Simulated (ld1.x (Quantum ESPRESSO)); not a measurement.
**What one change does to a pseudopotential (Rn (Z = 86), TM)**

* Element: radon (Rn)
* Generator: ld1.x (Quantum ESPRESSO) 7.5
* Type: norm-conserving Troullier–Martins (Kleinman–Bylander form)
* Functional: PBE
* Relativity: fully relativistic
* Frozen core: [Xe] 4f14
* Valence charge: 18
* Reference configuration: 5d10 6s2 6p6
* Partial waves: 6p (bound): rc 1.70 bohr; 5d (bound): rc 1.20 bohr; 6s (bound): rc 1.75 bohr
* Local potential: the s channel
* Core correction: Bessel-smoothed model core inside 1.20 bohr

Open shells are filled in proportion to 2j + 1 (rel_dist='average').

Change: core correction none.

Cutoffs: the cutoffs (Ry, on a coarse ladder) from which the occupation-weighted sum of valence levels, in a spherical-Bessel basis at the reference potential, stays within 10 and 1 mRy of its value at 400 Ry; they do not see the model core or the augmentation charge, which bear on the density cutoff. Errors are all-electron minus pseudo energies relative to the spin-unpolarised reference configuration.

Problem. How do hardness, ghosts and transferability respond?

Solution. The potential gets neither clearly harder nor softer (110 Ry and 160 Ry → 110 Ry and 160 Ry); the number of tests with a reliable result goes from 6 to 7; of the 6 tests that both files solve, the error grows in 2 and shrinks in 1 by more than 15 % and 0.3 meV (median size 28.3 → 29.7 meV); neither file shows a bound ghost.

```csv
quantity,base,changed
"cutoff, loose",110 Ry,110 Ry
"cutoff, tight",160 Ry,160 Ry
bound ghosts,none,none
tests with a reliable result,6 of 7,7 of 7
"error for 5d10 6s2 6p4, meV [ΔE 32.66 eV]",+17,+17
"error for 5d10 6s2 6p3, meV [ΔE 62.66 eV]",+40,+42
"error for 5d10 6s2 6p2, meV [ΔE 102.59 eV]",+67,+78
"error for 5d10 6s2 6p5.5, meV [ΔE 4.97 eV]",+0.7,+0.7
"error for 5d10 6s1 6p6, meV [ΔE 26.55 eV]",+8.9,+13
"error for 5d9 6s2 6p6, meV [ΔE 52.92 eV]",-145,-97
s: phases at 1.90 bohr within 0.05 rad from the reference energy up to (Ry; the scan ends near 5),4.9,4.9
p1/2: phases at 1.90 bohr within 0.05 rad from the reference energy up to (Ry; the scan ends near 5),to the end of the scan,to the end of the scan
p3/2: phases at 1.90 bohr within 0.05 rad from the reference energy up to (Ry; the scan ends near 5),1.1,1.1
d3/2: phases at 1.90 bohr within 0.05 rad from the reference energy up to (Ry; the scan ends near 5),0.4,0.4
d5/2: phases at 1.90 bohr within 0.05 rad from the reference energy up to (Ry; the scan ends near 5),0.8,0.8
```

Cost: of two timed runs behind this, the shorter needed 1.8 s of wall time and the longer 1.9 s, on one thread (processor not recorded).
